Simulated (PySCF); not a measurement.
Species: C₄H₅ClGe.
Atom-mapped SMILES: `[Cl:1][C:2]1=[CH:3][CH:4]=[CH:5][GeH2:6]1` (hydrogens: H7 on C3; H8 on C4; H9 on C5; H10, H11 on Ge6)

Method: PBE0-D3(BJ)/def2-SVP geometry optimisation, gas phase (PySCF); density fitting, grid level 1; the optimiser is geomeTRIC in internal coordinates, started from a GFN2-xTB structure with every atom displaced at random (about 0.01 Å).

At the end of the run (lengths in Å): Ge6–H11 1.536, Ge6–H10 1.536, C4–H8 1.096, C3–C4 1.475, Cl1–C2 1.718, C2=C3 1.348, C4=C5 1.349, C4–C5–Ge6 107.4°, C3–C4–C5 119.0°, C2–Ge6–C5 88.8°, Cl1–C2–C3 124.3°, Cl1–C2–C3–C4 180°, C2–C3–C4–C5 0°, C3–C4–C5–Ge6 0°.

**Question.** These geometries were met on the way; a selection of coordinates is given. Order them by energy above the end point, lowest first.
A. Ge6–H11 1.552, Ge6–H10 1.546, C4–H8 1.103, C3–C4 1.472, Cl1–C2 1.737, C2=C3 1.351, C4=C5 1.351, C4–C5–Ge6 106.6°, C3–C4–C5 119.7°, C2–Ge6–C5 89.5°, Cl1–C2–C3 125.1°, Cl1–C2–C3–C4 180°, C2–C3–C4–C5 0°, C3–C4–C5–Ge6 0°
B. Ge6–H11 1.532, Ge6–H10 1.533, C4–H8 1.094, C3–C4 1.476, Cl1–C2 1.718, C2=C3 1.347, C4=C5 1.349, C4–C5–Ge6 107.1°, C3–C4–C5 119.5°, C2–Ge6–C5 88.9°, Cl1–C2–C3 124.0°, Cl1–C2–C3–C4 180°, C2–C3–C4–C5 0°, C3–C4–C5–Ge6 0°
C. Ge6–H11 1.485, Ge6–H10 1.502, C4–H8 1.065, C3–C4 1.504, Cl1–C2 1.692, C2=C3 1.324, C4=C5 1.332, C4–C5–Ge6 110.7°, C3–C4–C5 116.3°, C2–Ge6–C5 86.3°, Cl1–C2–C3 122.1°, Cl1–C2–C3–C4 180°, C2–C3–C4–C5 0°, C3–C4–C5–Ge6 0°

**Answer.** B (0.001 eV), A (0.013 eV), C (0.148 eV).

| step | E above end (eV) | rms distance from the end, all atoms (Å) | largest force (eV/Å) | rms shift of all bonds from the end (Å) |
| --- | --- | --- | --- | --- |
| 3 | 0.001 | 0.004 | 0.140 | 0.002 |
| 1 | 0.013 | 0.012 | 0.524 | 0.009 |
| 0 | 0.148 | 0.034 | 2.207 | 0.026 |

Rows stand in the order of the answer.

Time and hardware: the PBE0-D3(BJ)/def2-SVP geometry optimisation behind this (11 atoms in its input) needed 63 s on one thread of Arm Neoverse V1, with a peak memory of 0.51 GiB. The host was shared with other jobs.
